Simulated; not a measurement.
Pm8+, configuration [Kr] 4d10 4f3 5s2 5p2 (the NIST ground configuration). Calculated with a radial shooting solver on a logarithmic mesh with Libxc functionals: scalar-relativistic Kohn-Sham, exchange-only B88, spin-polarised, spherical densities, finite nucleus; open shells are filled with parallel spins first (spin-orbit coupling, left out, can overturn this in heavy ions); Fermi nuclear charge, rms radius 4.962 fm.

X-ray form factor f0, the Fourier transform of the density (f0(0) = 53):

sin(theta)/lambda (1/angstrom),f0 (electrons)
0.05,52.622
0.1,51.529
0.15,49.832
0.2,47.690
0.25,45.274
0.3,42.742
0.4,37.786
0.5,33.367
0.6,29.597
0.8,23.790
1,19.867
1.25,16.742
1.5,14.526
2,10.747

Cost: the calculation behind this took 0.26 s (wall time) on one thread of Intel Xeon Platinum 8488C. The host was shared, so the time is rough.
